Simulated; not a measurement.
Exchange energies: the exact (Fock) value of the Kohn-Sham orbitals and density-functional approximations, as 100 (|E| - |E exact|)/|E exact|, negative where the magnitude is too small. Species: Ti4+ [Ar]; Og [Rn] 5f14 6d10 7s2 7p6; Cr [Ar] 3d5 4s1; Pd [Kr] 4d10; Hf4+ [Xe] 4f14. All-electron calculation, non-relativistic Kohn-Sham, exchange-only B88, spin-polarised, spherical densities, point nucleus. Program: a radial shooting solver on a logarithmic mesh with Libxc functionals. Every spin shell is full or empty, so the densities are truly spherical. Functionals are evaluated on that one density, not self-consistently.

| functional | Ti4+ | Og | Cr | Pd | Hf4+ |
|---|---|---|---|---|---|
| exact (hartree) | -39.6650 | -645.709 | -47.5849 | -138.892 | -288.246 |
| LDA | -7.28 | -3.22 | -6.41 | -4.95 | -3.84 |
| B88 | -0.02 | +0.01 | +0.36 | +0.10 | +0.25 |
| PBE | -0.55 | -0.36 | -0.15 | -0.35 | -0.17 |
| PBEsol | -3.25 | -1.57 | -2.69 | -2.26 | -1.71 |
| EV93 | +0.75 | -0.64 | +0.83 | -0.17 | -0.29 |
| TPSS | +0.13 | -0.54 | +0.40 | -0.18 | -0.23 |
| revTPSS | -0.59 | -0.90 | -0.34 | -0.83 | -0.74 |
| MS2 | -0.04 | -0.71 | +0.12 | -0.50 | -0.50 |

Timing: 5 timed runs behind this took 0.18 to 0.52 s of wall time each (median 0.31 s), on one thread (processor not recorded).
